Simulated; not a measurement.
Question: The mean radii <r> (bohr) of the occupied orbitals of an atom or ion are listed with their occupations. All-electron calculation, Dirac Kohn-Sham, LB94 model potential, spin-unpolarised, spherical densities, finite nucleus; Fermi nuclear charge, rms radius of each element as measured or else 0.836 A^(1/3) + 0.57 fm. Program: a radial shooting solver on a logarithmic mesh with Libxc functionals.

| orbital | occ. | <r> |
|---|---|---|
| 1s1/2 | 2 | 0.01161 |
| 2s1/2 | 2 | 0.04775 |
| 2p1/2 | 2 | 0.03793 |
| 2p3/2 | 4 | 0.04963 |
| 3s1/2 | 2 | 0.1246 |
| 3p1/2 | 2 | 0.1161 |
| 3p3/2 | 4 | 0.1365 |
| 3d3/2 | 4 | 0.1170 |
| 3d5/2 | 6 | 0.1228 |
| 4s1/2 | 2 | 0.2606 |
| 4p1/2 | 2 | 0.2559 |
| 4p3/2 | 4 | 0.2900 |
| 4d3/2 | 4 | 0.2789 |
| 4d5/2 | 6 | 0.2880 |
| 4f5/2 | 6 | 0.2615 |

Name the element and its charge. Open shells, if any, fill j = l - 1/2 first.

Answer: Z = 102, nobelium, charge +50: No50+ in [Kr] 4d10 4f6. The 1s radius gives Z: for a bare nucleus <r> = (2 gamma + 1)/(2Z) with gamma = sqrt(1 - (Z/c)^2), 0.01145 bohr for Z = 102, and screening makes it slightly larger (0.01161 here). The occupations add up to 52, and the charge is Z minus that.

Time and hardware: the calculation behind this took 0.12 s of wall time on one thread (processor not recorded).
